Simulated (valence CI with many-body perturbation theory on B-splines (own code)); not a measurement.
Results of a calculation; reference values are marked as such.
**Ladder of approximations for Og⁸⁵⁺**

Level of theory: configuration interaction combined with many-body perturbation theory (CI+MBPT): five valence electrons over a frozen Dirac-Fock core [Ar] 3d10, radial functions for each j: 9 s, 9 p, 8 d, 6 f, 3 g, 1 h, with the one-electron correlation potential Σ1, the two-electron term Σ2, the three-electron term Σ3, Breit, model QED; selected CI, second order for the rest (own B-spline code, finite nucleus).

The last digits are not significant, and no measured levels were compared; by estimate large intervals hold to a few tenths of a per cent, small ones and those within an open d or f shell to about a per cent. Among the levels kept, up to 640 cm⁻¹ of a level comes from second order outside the variational space, and about a tenth of that is noise between levels of different J, which matters for small intervals. The start configuration was taken from a lighter ion of the sequence.

Each rung adds one term. CI alone is the Dirac-Coulomb CI over the frozen core; QED comes last and gives the full result, which names the levels. Energies are above (4s^2 4p1/2^2 4p3/2) J=3/2 on the same rung, in × 10³ cm⁻¹.

Levels are named by their leading jj configuration (3d3/2^4 stands for four electrons in 3d with j = 3/2), which in mixed levels can hold well under half, so a name can repeat and another be missing. Letters in brackets count levels of one name in rising energy.

| Level | CI alone | Σ1 | Σ2 | Σ3 | Breit | QED | Full |
| --- | --- | --- | --- | --- | --- | --- | --- |
| (4s^2 4p1/2^2 4d3/2) J=3/2 | 2638.8 | -4.30 | -2.88 | -0.04 | +0.90 | -21.43 | 2611.1 |
| (4s^2 4p1/2^2 4d5/2) J=5/2 | 4557.7 | -1.49 | -7.94 | -0.17 | -25.07 | -18.24 | 4504.8 |
| (4s^2 4p1/2^2 4f5/2) J=5/2 | 7323.4 | -2.67 | -8.10 | -2.93 | -34.80 | -23.24 | 7251.6 |
| (4s^2 4p1/2^2 4f7/2) J=7/2 | 7953.4 | -0.48 | -7.29 | -3.31 | -51.83 | -21.29 | 7869.2 |
| (4s^2 4p1/2 4p3/2^2) J=3/2 | 10577 | +9.02 | +8.65 | +0.44 | -115.49 | -0.46 | 10479 |
| (4s^2 4p1/2 4p3/2^2) J=5/2 | 10652 | +9.01 | +7.90 | +0.12 | -118.22 | -0.50 | 10550 |
| (4s^2 4p1/2 4p3/2^2) J=1/2 | 10759 | +9.02 | +6.97 | -0.10 | -114.22 | -0.51 | 10660 |
| (4s 4p1/2^2 4p3/2^2) J=5/2 | 12392 | +5.82 | +6.23 | +1.19 | -53.02 | -54.23 | 12298 |
| (4s 4p1/2^2 4p3/2^2) J=1/2 | 12630 | +5.80 | +2.38 | +0.59 | -50.98 | -53.39 | 12534 |
| (4s 4p1/2^2 4p3/2^2) J=3/2 | 12646 | +5.76 | -0.23 | +0.61 | -55.46 | -51.91 | 12545 |
| (4s^2 4p1/2 4p3/2 4d3/2) J=5/2 [a] | 13193 | +4.72 | +6.24 | +0.61 | -118.19 | -22.05 | 13064 |
| (4s^2 4p1/2 4p3/2 4d3/2) J=3/2 [a] | 13210 | +4.73 | +5.24 | +0.63 | -116.07 | -22.39 | 13082 |
| (4s^2 4p1/2 4p3/2 4d3/2) J=1/2 [a] | 13210 | +4.73 | +5.85 | +0.70 | -114.30 | -22.06 | 13085 |
| (4s^2 4p1/2 4p3/2 4d3/2) J=7/2 | 13279 | +4.72 | +5.85 | +0.28 | -121.44 | -21.95 | 13147 |
| (4s^2 4p1/2 4p3/2 4d3/2) J=5/2 [b] | 13519 | +4.78 | -3.99 | -0.13 | -118.08 | -22.21 | 13379 |
| (4s^2 4p1/2 4p3/2 4d3/2) J=3/2 [b] | 13552 | +4.86 | -7.59 | -0.25 | -113.74 | -24.16 | 13412 |
| (4s^2 4p1/2 4p3/2 4d3/2) J=1/2 [b] | 13564 | +4.81 | -6.04 | -0.13 | -113.82 | -23.04 | 13426 |
| (4s^2 4p1/2 4p3/2 4d5/2) J=7/2 [a] | 14982 | +7.53 | +5.98 | +0.77 | -140.97 | -18.73 | 14836 |
| (4s 4p1/2^2 4p3/2 4d3/2) J=5/2 [a] | 15000 | +1.53 | +4.69 | +1.23 | -50.87 | -76.05 | 14880 |
| (4s 4p1/2^2 4p3/2 4d3/2) J=3/2 [a] | 15005 | +1.52 | +3.78 | +1.29 | -49.01 | -75.99 | 14887 |
| (4s 4p1/2^2 4p3/2 4d3/2) J=1/2 [a] | 15011 | +1.53 | +4.29 | +1.35 | -46.65 | -76.17 | 14895 |
| (4s^2 4p1/2 4p3/2 4d5/2) J=9/2 | 15071 | +7.53 | +5.56 | +0.32 | -145.79 | -18.74 | 14920 |
| (4s^2 4p1/2 4p3/2 4d5/2) J=3/2 [a] | 15099 | +7.53 | +1.78 | +0.49 | -139.93 | -18.86 | 14950 |
| (4s 4p1/2^2 4p3/2 4d3/2) J=7/2 | 15091 | +1.55 | +4.17 | +0.92 | -54.05 | -76.13 | 14968 |
| (4s^2 4p1/2 4p3/2 4d5/2) J=5/2 [a] | 15131 | +7.53 | +2.07 | +0.29 | -142.65 | -18.79 | 14980 |
| (4s 4p1/2^2 4p3/2 4d3/2) J=3/2 [b] | 15232 | +1.51 | -0.87 | +0.74 | -52.62 | -74.60 | 15106 |
| (4s^2 4p1/2 4p3/2 4d5/2) J=5/2 [b] | 15264 | +7.51 | -4.46 | -0.08 | -140.04 | -19.04 | 15108 |
| (4s^2 4p1/2 4p3/2 4d5/2) J=7/2 [b] | 15301 | +7.52 | -3.05 | -0.27 | -144.39 | -18.81 | 15142 |
| (4s 4p1/2^2 4p3/2 4d3/2) J=5/2 [b] | 15291 | +1.52 | -3.09 | +0.41 | -52.82 | -75.12 | 15162 |
| (4s 4p1/2^2 4p3/2 4d3/2) J=1/2 [b] | 15306 | +1.52 | -3.03 | +0.47 | -50.37 | -74.92 | 15180 |
| (4s^2 4p1/2 4p3/2 4d5/2) J=3/2 [b] | 15336 | +7.54 | -1.10 | -0.44 | -139.42 | -18.80 | 15183 |

The middle columns are the shifts that each term adds.

Task: How does the ionisation energy move along the ladder, and which term matters most?

Result: CI alone 7588.3, + Σ1 7590.2, + Σ2 7591.2, + Σ3 7590.7, + Breit 7582.5, + QED 7580.2 eV. The largest step is Breit, -8.2 eV.

The run behind this took 6.9 min of wall time on one thread of Arm Neoverse N1. The host was shared, so the time is rough.
